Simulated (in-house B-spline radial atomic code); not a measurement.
Checks on a self-consistent run for Po IX (Po8+), [Xe] 4f14 (5d3/2)2 (5d5/2)5 (6p1/2)1. Level of theory: Dirac-Hartree-Fock, average of the jj configuration, Fermi nucleus of rms radius 5.5628 fm; calculated with a B-spline radial code for spherical atoms.

```csv
orbital,q,ε (Eh),<1/r>,<r²>,small-component weight
1s1/2,2,-3449.31668,105.129,0.000335617,0.10328
2s1/2,2,-631.91324,26.1209,0.0050151,0.023949
2p1/2,2,-606.49072,26.0298,0.00352603,0.024008
2p3/2,4,-516.09328,20.5118,0.00470036,0.02098
3s1/2,2,-159.48761,9.58278,0.0323913,0.0081137
3p1/2,2,-148.05587,9.4799,0.0294388,0.0080466
3p3/2,4,-127.49203,8.03938,0.0356777,0.0071766
3d3/2,4,-109.02258,7.91986,0.0272078,0.0070311
3d5/2,6,-104.72849,7.60474,0.0288902,0.0068001
4s1/2,2,-41.99870,4.0627,0.15426,0.0027992
4p1/2,2,-36.96718,3.95174,0.156169,0.0027027
4p3/2,4,-31.80044,3.47578,0.184998,0.0023962
4d3/2,4,-23.60912,3.27487,0.191024,0.0021816
4d5/2,6,-22.65329,3.16714,0.200845,0.0020994
4f5/2,6,-11.95523,2.84694,0.211569,0.0017411
4f7/2,8,-11.73610,2.80401,0.217728,0.0017049
5s1/2,2,-11.50990,1.71008,0.727378,0.00077405
5p1/2,2,-9.56206,1.6107,0.805398,0.00070667
5p3/2,4,-8.55435,1.44321,0.95128,0.00061133
5d3/2,2,-5.76035,1.23472,1.2664,0.00046856
5d5/2,5,-5.60973,1.20049,1.32356,0.00044901
6p1/2,1,-3.63140,0.710149,3.7343,0.00018795
```

Electron-electron repulsion V_ee = 7782.4983 hartree.

Task: What total energy follows from the eigenvalues?

Result: The eigenvalues count the repulsion twice, so E = Σqε - V_ee = -14430.003 - 7782.498 = -22212.501 hartree; the run printed -22212.501.

Task: Does the Dirac virial theorem hold?

Result: For a point nucleus E = -2c²Σq·w, with w the small-component weight. Here Σq·w = 0.59112 and c = 137.0360, so the ratio E/(-2c²Σq·w) is 1.000517; the finite nucleus accounts for the departure from 1.

Task: What diamagnetic shielding (Lamb formula) and susceptibility (Langevin formula) do the radii give?

Result: σ = (α²/3)Σq<1/r> = 667.342/(3·137.036²) = 11846 ppm, and χ = -0.79199×10⁻⁶·Σq<r²> = -21.13×10⁻⁶ cm³/mol with Σq<r²> = 26.682 bohr². Both are non-relativistic formulas without the paramagnetism of open shells; for so heavy an element the full relativistic shielding is larger by tens of per cent.

The run behind this took 1.2 s on one thread (processor not recorded).
